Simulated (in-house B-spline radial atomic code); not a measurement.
Orbital energies and mean radii along the 12-electron series, configuration [Ne] 3s2. The effective charge is n√(-2ε), a non-relativistic measure. Computed with a radial B-spline atomic code at the basis-set limit: Dirac-Hartree-Fock, average of the configuration, finite nuclei.

```
  ion    Z  energy of 2s1/2 (Eh)  mean radius of 2s1/2 (bohr)  energy of 1s1/2 (Eh)  mean radius of 1s1/2 (bohr)  effective charge of 2s1/2
No90+  102              -1424.28                     0.047239              -5888.48                     0.011608                     106.74
Lr91+  103                     ?                            ?                     ?                            ?                          ?
Rf92+  104                     ?                            ?                     ?                            ?                          ?
Db93+  105              -1542.32                     0.044917              -6337.36                     0.011049                     111.08
Sg94+  106              -1583.62                     0.044162              -6493.47                     0.010866                     112.56
Bh95+  107              -1625.93                     0.043417              -6652.96                     0.010686                     114.05
```

Q: Fill in the row of Lr91+.

A: energy of 2s1/2 (Eh): -1462.67; mean radius of 2s1/2 (bohr): 0.046456; energy of 1s1/2 (Eh): -6034.87; mean radius of 1s1/2 (bohr): 0.01142; effective charge of 2s1/2: 108.17.

Q: Fill in the row of Rf92+.

A: energy of 2s1/2 (Eh): -1502.02; mean radius of 2s1/2 (bohr): 0.045681; energy of 1s1/2 (Eh): -6184.52; mean radius of 1s1/2 (bohr): 0.011233; effective charge of 2s1/2: 109.62.

Q: How does the screening of 2s1/2 change?

A: Z less the effective charge goes from -4.74 at Z = 102 to -7.05 at Z = 107.

Cost: 6 timed runs behind this needed 0.26 to 0.62 s of wall time each (median 0.34 s), on one thread (processor not recorded).
